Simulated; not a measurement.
The numbers below are computed, except where a source is named.
Bh, configuration [Rn] 5f14 6d5.5 7s1.5 (fractional occupations, a model configuration).

Level of theory: Dirac Kohn-Sham, PBE, spin-unpolarised, spherical densities, point nucleus; open shells are shared between the two j in proportion to 2j + 1 (a radial shooting solver on a logarithmic mesh with Libxc functionals).

Energy parts (hartree):
part                        energy
total                  -41885.2375
kinetic                 57885.9669
electron-nucleus      -114282.4877
Hartree                 15153.7119
exchange-correlation     -642.4287

Orbitals (lengths in bohr, moments of r in powers of bohr; <r^-3> diverges for s and p1/2):
[
 {"orbital": "1s1/2", "occ.": "2", "eigenvalue (hartree)": "-6253.478", "<r^-3>": "-", "<1/r>": "169.7", "<r>": "0.01063"},
 {"orbital": "2s1/2", "occ.": "2", "eigenvalue (hartree)": "-1242.785", "<r^-3>": "-", "<1/r>": "44.62", "<r>": "0.04373"},
 {"orbital": "2p1/2", "occ.": "2", "eigenvalue (hartree)": "-1202.314", "<r^-3>": "-", "<1/r>": "44.30", "<r>": "0.03450"},
 {"orbital": "2p3/2", "occ.": "4", "eigenvalue (hartree)": "-892.8644", "<r^-3>": "62070", "<1/r>": "27.21", "<r>": "0.04706"},
 {"orbital": "3s1/2", "occ.": "2", "eigenvalue (hartree)": "-328.2132", "<r^-3>": "-", "<1/r>": "15.74", "<r>": "0.1153"},
 {"orbital": "3p1/2", "occ.": "2", "eigenvalue (hartree)": "-310.1833", "<r^-3>": "-", "<1/r>": "15.57", "<r>": "0.1074"},
 {"orbital": "3p3/2", "occ.": "4", "eigenvalue (hartree)": "-236.1109", "<r^-3>": "16500", "<1/r>": "11.02", "<r>": "0.1297"},
 {"orbital": "3d3/2", "occ.": "4", "eigenvalue (hartree)": "-210.0594", "<r^-3>": "2979", "<1/r>": "10.92", "<r>": "0.1109"},
 {"orbital": "3d5/2", "occ.": "6", "eigenvalue (hartree)": "-196.7510", "<r^-3>": "2062", "<1/r>": "10.19", "<r>": "0.1171"},
 {"orbital": "4s1/2", "occ.": "2", "eigenvalue (hartree)": "-91.02539", "<r^-3>": "-", "<1/r>": "6.704", "<r>": "0.2480"},
 {"orbital": "4p1/2", "occ.": "2", "eigenvalue (hartree)": "-82.63339", "<r^-3>": "-", "<1/r>": "6.564", "<r>": "0.2445"},
 {"orbital": "4p3/2", "occ.": "4", "eigenvalue (hartree)": "-61.92554", "<r^-3>": "4725", "<1/r>": "5.014", "<r>": "0.2860"},
 {"orbital": "4d3/2", "occ.": "4", "eigenvalue (hartree)": "-49.43744", "<r^-3>": "826.9", "<1/r>": "4.845", "<r>": "0.2781"},
 {"orbital": "4d5/2", "occ.": "6", "eigenvalue (hartree)": "-45.95280", "<r^-3>": "553.3", "<1/r>": "4.584", "<r>": "0.2894"},
 {"orbital": "4f5/2", "occ.": "6", "eigenvalue (hartree)": "-29.51892", "<r^-3>": "148.0", "<1/r>": "4.362", "<r>": "0.2696"},
 {"orbital": "4f7/2", "occ.": "8", "eigenvalue (hartree)": "-28.51453", "<r^-3>": "135.2", "<1/r>": "4.264", "<r>": "0.2749"},
 {"orbital": "5s1/2", "occ.": "2", "eigenvalue (hartree)": "-22.29225", "<r^-3>": "-", "<1/r>": "3.070", "<r>": "0.4960"},
 {"orbital": "5p1/2", "occ.": "2", "eigenvalue (hartree)": "-18.71153", "<r^-3>": "-", "<1/r>": "2.946", "<r>": "0.5077"},
 {"orbital": "5p3/2", "occ.": "4", "eigenvalue (hartree)": "-13.02185", "<r^-3>": "1289", "<1/r>": "2.345", "<r>": "0.5921"},
 {"orbital": "5d3/2", "occ.": "4", "eigenvalue (hartree)": "-7.97095", "<r^-3>": "199.4", "<1/r>": "2.134", "<r>": "0.6346"},
 {"orbital": "5d5/2", "occ.": "6", "eigenvalue (hartree)": "-7.15081", "<r^-3>": "130.4", "<1/r>": "2.026", "<r>": "0.6614"},
 {"orbital": "6s1/2", "occ.": "2", "eigenvalue (hartree)": "-3.55924", "<r^-3>": "-", "<1/r>": "1.313", "<r>": "1.053"},
 {"orbital": "6p1/2", "occ.": "2", "eigenvalue (hartree)": "-2.39037", "<r^-3>": "-", "<1/r>": "1.188", "<r>": "1.147"},
 {"orbital": "6p3/2", "occ.": "4", "eigenvalue (hartree)": "-1.37292", "<r^-3>": "211.5", "<1/r>": "0.9255", "<r>": "1.407"},
 {"orbital": "5f5/2", "occ.": "6", "eigenvalue (hartree)": "-1.36756", "<r^-3>": "23.03", "<1/r>": "1.595", "<r>": "0.8222"},
 {"orbital": "5f7/2", "occ.": "8", "eigenvalue (hartree)": "-1.21768", "<r^-3>": "20.52", "<1/r>": "1.550", "<r>": "0.8446"},
 {"orbital": "7s1/2", "occ.": "1.5", "eigenvalue (hartree)": "-0.26424", "<r^-3>": "-", "<1/r>": "0.4390", "<r>": "2.898"},
 {"orbital": "6d3/2", "occ.": "2.2", "eigenvalue (hartree)": "-0.18766", "<r^-3>": "15.34", "<1/r>": "0.6159", "<r>": "2.123"},
 {"orbital": "6d5/2", "occ.": "3.3", "eigenvalue (hartree)": "-0.12913", "<r^-3>": "8.743", "<1/r>": "0.5580", "<r>": "2.351"}
]

The highest occupied level is 6d5/2 at -3.514 eV. The density falls to 0.001 e/bohr^3 at r = 4.72 bohr.

The calculation behind this needed 0.26 s on one thread (processor not recorded).
